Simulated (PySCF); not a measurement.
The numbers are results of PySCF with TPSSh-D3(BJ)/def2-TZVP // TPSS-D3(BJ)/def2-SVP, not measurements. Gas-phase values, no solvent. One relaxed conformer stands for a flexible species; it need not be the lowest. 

Reference species: [Ti(CH3)4] (neutral, multiplicity 1).

The LUMO is -2.03 eV. The HOMO is -6.78 eV and the HOMO–LUMO gap is 4.75 eV. The coordination number is 4.

Changed species: [Ti(NH2)3(CH3)] (1 of 4 NH2 replaced by CH3; the reference has 4 of 4 NH2 replaced by CH3).

Question: Give the shifts of the LUMO, HOMO, HOMO–LUMO gap and coordination number.

Answer: the LUMO rises by 0.66 eV, to -1.37 eV; the HOMO rises by 0.60 eV, to -6.18 eV; the HOMO–LUMO gap goes up by 0.06 eV, to 4.81 eV; the coordination number hardly moves.
